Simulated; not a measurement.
Input file:

```yaml
crystal:
  periodic: [false, false, false]
  atoms:
    - { symbol: Ga, position_ang: [0.0, 0.0, 0.0] }
    - { symbol: C, position_ang: [0.0, 0.0, 2.33] }
    - { symbol: H, position_ang: [-0.9996, -0.3092, 2.7005] }
    - { symbol: H, position_ang: [0.7676, -0.7111, 2.7005] }
    - { symbol: H, position_ang: [0.232, 1.0203, 2.7005] }
    - { symbol: H, position_ang: [1.3596, 0.0, -0.785] }
    - { symbol: H, position_ang: [-1.3596, 0.0, -0.785] }
    - { symbol: Cl, position_ang: [-0.3253, -2.3884, 0.8009] }
    - { symbol: H, position_ang: [-0.1789, -1.3135, 2.0219] }
basis:
  gaussian: { orbitals: def2-SVP }
hamiltonian:
  xc: pbe0
  dispersion: d4
relax:
  f_tol: 0.15
  max_steps: 25
  restrain:
    - { distance: [0, 7], at: 2.24, k: 30.0 }
    - { distance: [8, 1], at: 1.11, k: 30.0 }
    - { distance: [0, 1], at: 3.18, k: 30.0 }
    - { distance: [8, 7], at: 2.57, k: 30.0 }
```

Command:

```bash
$ dft run input.yaml --threads 2 --pin off --max-ram 3072MiB --backend cpu --events-out ev --progress --plain --runs-dir out
```

Hardware: 2 threads of Arm Neoverse N1, with other jobs on the host.

Task: Roughly how long does this run take, and how much memory?

Result: 45 s, with a peak of 0.2 GiB, for 9 ionic steps.
